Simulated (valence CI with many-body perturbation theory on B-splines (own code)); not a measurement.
# Energy levels of At78+

Computed by valence CI with perturbative core correlation (CI+MBPT): five valence electrons over a frozen Dirac-Fock core [He], a basis of 11 s, 11 p, 10 d, 8 f, 5 g, 2 h functions for each j, with the one-electron correlation potential Σ1 (screened to all orders), the two-electron term Σ2, the three-electron term Σ3, Breit, model QED; selected single and double excitations, second order for the rest, scaled by the run's own slope (own B-spline code, finite nucleus).

The last digits are not significant, and no measured levels were compared; by estimate large intervals hold to a few tenths of a per cent, small ones and those within an open d or f shell to about a per cent. Among the levels kept, up to 7900 cm⁻¹ of a level comes from second order outside the variational space, and about a tenth of that is noise between levels of different J, which matters for small intervals.

Levels 136 to 180 of 205, with energies above the lowest level, (2s^2 2p1/2^2 2p3/2) J=3/2. "Leading %" is the weight of the configuration and term that name the level; weights of strongly mixed levels are sums over their largest components and can fall short, so below about 35 % the name and the second component can differ from the true leading terms, or belong to a minority configuration. In the jj column 3d3/2^4 stands for four electrons in 3d with j = 3/2.

```csv
No.,Configuration,Term,J,E (Ry),Leading %,g,Second component,Leading jj
136,2s2p³3p,⁴P,1/2,1345.1,62,1.796,23 % 2s2p³3p ²P,2s 2p1/2 2p3/2^2 3p3/2 (96 %)
137,2s²2p²3d,²P,1/2,1346.1,60,1.135,22 % 2s²2p²3d ²S,2s^2 2p3/2^2 3d5/2 (95 %)
138,2s2p³3p,⁴P,3/2,1347.4,28,1.310,19 % 2s2p³3p ²D,2s 2p1/2 2p3/2^2 3p3/2 (85 %)
139,2s2p³3p,⁴F,9/2,1347.7,91,1.285,6 % 2s²2p²3d ⁴F,2s 2p1/2 2p3/2^2 3p3/2 (91 %)
140,2s2p³3p,⁴D,7/2,1347.8,62,1.280,34 % 2s2p³3p ²F,2s 2p1/2 2p3/2^2 3p3/2 (96 %)
141,2s²2p²3d,²D,5/2,1348.2,56,1.198,15 % 2s²2p²3d ²F,2s^2 2p3/2^2 3d5/2 (97 %)
142,2s²2p²3d,²P,3/2,1348.4,37,1.212,21 % 2s²2p²3d ²D,2s^2 2p3/2^2 3d5/2 (82 %)
143,2s2p³3p,²P,3/2,1349.6,54,1.410,33 % 2s2p³3p ⁴P,2s 2p1/2 2p3/2^2 3p3/2 (98 %)
144,2s2p³3p,²D,5/2,1351.2,55,1.210,25 % 2s2p³3p ⁴P,2s 2p1/2 2p3/2^2 3p3/2 (98 %)
145,2s²2p²3d,²D,5/2,1351.7,64,1.182,11 % 2s²2p²3d ²F,2s^2 2p3/2^2 3d5/2 (95 %)
146,2s2p³3d,⁶D°,3/2,1353.5,42,1.346,21 % 2s2p³3d ⁴D°,2s 2p1/2 2p3/2^2 3d3/2 (100 %)
147,2s2p³3d,⁶D°,1/2,1353.5,49,2.249,17 % 2s2p³3d ⁴D°,2s 2p1/2 2p3/2^2 3d3/2 (100 %)
148,2s2p³3d,⁶D°,5/2,1353.8,34,1.230,29 % 2s2p³3d ⁴F°,2s 2p1/2 2p3/2^2 3d3/2 (99 %)
149,2s2p³3d,⁴G°,7/2,1354.4,35,1.183,26 % 2s2p³3d ⁴D°,2s 2p1/2 2p3/2^2 3d3/2 (99 %)
150,2s2p³3p,⁴P,3/2,1354.6,31,1.372,25 % 2s2p³3p ⁴D,2s 2p1/2 2p3/2^2 3p3/2 (100 %)
151,2s2p³3p,²P,1/2,1355.9,74,0.688,16 % 2s2p³3p ⁴D,2s 2p1/2 2p3/2^2 3p3/2 (99 %)
152,2s2p³3p,⁴P,5/2,1356.0,52,1.319,17 % 2s2p³3p ⁴F,2s 2p1/2 2p3/2^2 3p3/2 (100 %)
153,2s2p³3p,²F,7/2,1356.3,79,1.149,14 % 2s2p³3p ⁴F,2s 2p1/2 2p3/2^2 3p3/2 (100 %)
154,2s2p³3p,⁴P,3/2,1356.7,37,1.344,21 % 2s2p³3p ²P,2s 2p1/2 2p3/2^2 3p3/2 (100 %)
155,2s2p³3d,²G°,9/2,1356.9,48,1.119,40 % 2s2p³3d ⁴G°,2s 2p1/2 2p3/2^2 3d3/2 (100 %)
156,2s2p³3p,²D,5/2,1357.1,48,1.221,17 % 2s2p³3p ⁴D,2s 2p1/2 2p3/2^2 3p3/2 (98 %)
157,2s2p³3p,²D,3/2,1357.7,36,1.274,23 % 2s2p³3p ²P,2s 2p1/2 2p3/2^2 3p3/2 (100 %)
158,2s2p³3d,⁴F°,7/2,1357.9,39,1.215,30 % 2s2p³3d ²F°,2s 2p1/2 2p3/2^2 3d3/2 (99 %)
159,2s2p³3p,²P,1/2,1357.9,46,1.340,20 % 2s2p³3p ²S,2s 2p1/2 2p3/2^2 3p3/2 (99 %)
160,2s2p³3p,²D,5/2,1358.1,49,1.235,21 % 2s2p³3p ⁴D,2s 2p1/2 2p3/2^2 3p3/2 (98 %)
161,2s2p³3d,⁴D°,5/2,1358.2,40,1.323,29 % 2s2p³3d ⁴P°,2s 2p1/2 2p3/2^2 3d3/2 (99 %)
162,2s2p³3d,⁴P°,3/2,1358.8,44,1.600,30 % 2s2p³3d ⁴S°,2s 2p1/2 2p3/2^2 3d3/2 (100 %)
163,2s2p³3p,²P,1/2,1360.4,60,1.346,29 % 2s2p³3p ⁴P,2s 2p1/2 2p3/2^2 3p3/2 (100 %)
164,2s2p³3p,²D,3/2,1360.4,48,1.019,30 % 2s2p³3p ²P,2s 2p1/2 2p3/2^2 3p3/2 (100 %)
165,2s2p³3d,⁴F°,3/2,1363.1,64,0.609,13 % 2s2p³3d ²D°,2s 2p1/2 2p3/2^2 3d3/2 (98 %)
166,2s2p³3d,⁴D°,1/2,1364.8,76,0.416,7 % 2s2p³3d ⁴P°,2s 2p1/2 2p3/2^2 3d3/2 (93 %)
167,2s2p³3d,²F°,5/2,1365.0,27,0.920,27 % 2s2p³3d ⁴G°,2s 2p1/2 2p3/2^2 3d3/2 (99 %)
168,2s2p³3d,⁴D°,3/2,1365.2,37,0.859,27 % 2s2p³3d ⁴F°,2s 2p1/2 2p3/2^2 3d3/2 (99 %)
169,2s2p³3d,²G°,7/2,1365.2,71,0.931,11 % 2s2p³3d ⁴G°,2s 2p1/2 2p3/2^2 3d3/2 (98 %)
170,2s2p³3d,²F°,5/2,1366.1,32,0.996,30 % 2s2p³3d ⁴F°,2s 2p1/2 2p3/2^2 3d3/2 (97 %)
171,2s2p³3d,⁶D°,9/2,1366.6,51,1.346,25 % 2s2p³3d ⁴G°,2s 2p1/2 2p3/2^2 3d5/2 (100 %)
172,2s2p³3d,²P°,1/2,1366.9,44,0.959,17 % 2s2p³3d ²S°,2s 2p1/2 2p3/2^2 3d3/2 (93 %)
173,2s2p³3d,²F°,5/2,1367.0,44,1.014,19 % 2s2p³3d ²D°,2s 2p1/2 2p3/2^2 3d3/2 (98 %)
174,2s2p³3d,⁴D°,7/2,1367.2,47,1.350,26 % 2s2p³3d ⁶D°,2s 2p1/2 2p3/2^2 3d5/2 (98 %)
175,2s2p³3d,²D°,3/2,1367.2,29,1.160,17 % 2s2p³3d ²P°,2s 2p1/2 2p3/2^2 3d3/2 (98 %)
176,2s2p³3d,²D°,3/2,1367.6,42,1.010,15 % 2s2p³3d ²P°,2s 2p1/2 2p3/2^2 3d3/2 (99 %)
177,2s2p³3d,²P°,1/2,1368.2,40,0.746,29 % 2s2p³3d ⁴D°,2s 2p1/2 2p3/2^2 3d3/2 (95 %)
178,2s2p³3d,⁴D°,1/2,1370.0,46,0.836,23 % 2s2p³3d ²P°,2s 2p1/2 2p3/2^2 3d5/2 (89 %)
179,2s2p³3d,⁴G°,11/2,1370.1,100,1.234,,2s 2p1/2 2p3/2^2 3d5/2 (100 %)
180,2s2p³3d,⁴F°,9/2,1370.4,69,1.229,28 % 2s2p³3d ²G°,2s 2p1/2 2p3/2^2 3d5/2 (100 %)
```

The calculation behind this took 1.9 min of wall time on one thread of Arm Neoverse V2. The host was shared, so the time is rough.
